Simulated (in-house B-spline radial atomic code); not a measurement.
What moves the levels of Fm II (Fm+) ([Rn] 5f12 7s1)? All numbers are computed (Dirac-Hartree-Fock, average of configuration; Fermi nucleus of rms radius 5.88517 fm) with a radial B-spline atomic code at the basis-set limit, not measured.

Baseline run (computed): total energy -34863.4659 hartree, 1s1/2 at -5256.547 hartree, 7s1/2 at -11.617 eV with <r> = 3.701 bohr.

Scaling the speed of light c (a factor of 100 is close to the non-relativistic limit):

```csv
c/c0,ΔE (hartree),7s1/2 level (eV),7s1/2 <r> (bohr)
0.95,-568.78,-12.0166,3.59
0.98,-210.53,-11.7609,3.659
1.02,191.44,-11.489,3.738
2,2880.1,-10.0093,4.264
100,3582.5,-9.69768,4.4
```

Changing the nucleus:

```csv
nucleus,ΔE (eV)
Gaussian nucleus of rms radius 5.88517 fm,-11.9
uniform spherical nucleus of rms radius 5.88517 fm,2.34
Gaussian nucleus of rms radius 0.01 fm,-1140
Fermi nucleus of rms radius 5.7675 fm,-30.4
Fermi nucleus of rms radius 6.0029 fm,30.7
```

A larger nucleus binds the electrons less, roughly as the density at the nucleus times the change of the nuclear <r²>. At equal rms radius the shape enters only through higher moments. A radius of 0.01 fm is nearly a point.

Task: The nuclear charge is raised by 0.1. What does the Hellmann-Feynman theorem predict for the energy, and what is found?

Result: dE/dZ ≈ -Σ<1/r>, which is -920.214 at the start and -921.981 at the end; their mean times 0.1 is -92.11 hartree, and the two runs differ by -92.08 hartree. The gap comes from the finite nucleus, inside which the potential is weaker than 1/r.

Timing: 12 timed runs behind this took 1.7 to 5.1 s of wall time each (median 2.4 s), on one thread (processor not recorded).
